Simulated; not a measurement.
Results of a calculation; reference values are marked as such.
All-electron atom: the praseodymium ion Pr+ in [Xe] 4f3 7s1 (not the ground configuration). Level of theory: Dirac Kohn-Sham, PBEsol, spin-unpolarised, spherical densities, finite nucleus; open shells fill j = l - 1/2 first; Fermi nuclear charge, rms radius 4.8919 fm (a radial shooting solver on a logarithmic mesh with Libxc functionals).

Spin-orbit splittings of the eigenvalues, e(l+1/2) - e(l-1/2), with zeta = 2 splitting/(2l+1) and mean radii in bohr:

| shell | occ. | splitting (eV) | zeta (eV) | <r> j=l-1/2 | <r> j=l+1/2 |
|---|---|---|---|---|---|
| 2p | 6 | 481.9 | 321.3 | 0.08607 | 0.09237 |
| 3p | 6 | 95.46 | 63.64 | 0.2618 | 0.2741 |
| 3d | 10 | 20.58 | 8.234 | 0.2453 | 0.2491 |
| 4p | 6 | 20.58 | 13.72 | 0.6405 | 0.6686 |
| 4d | 10 | 3.608 | 1.443 | 0.7222 | 0.7323 |
| 4f | 3 | 0.3455 | 0.09873 | 1.143 | 1.161 |
| 5p | 6 | 2.824 | 1.883 | 1.696 | 1.781 |
| 6p | 0 | 0.3092 | 0.2061 | 4.930 | 5.186 |

Timing: the run behind this took 0.23 s of wall time on one thread (processor not recorded).
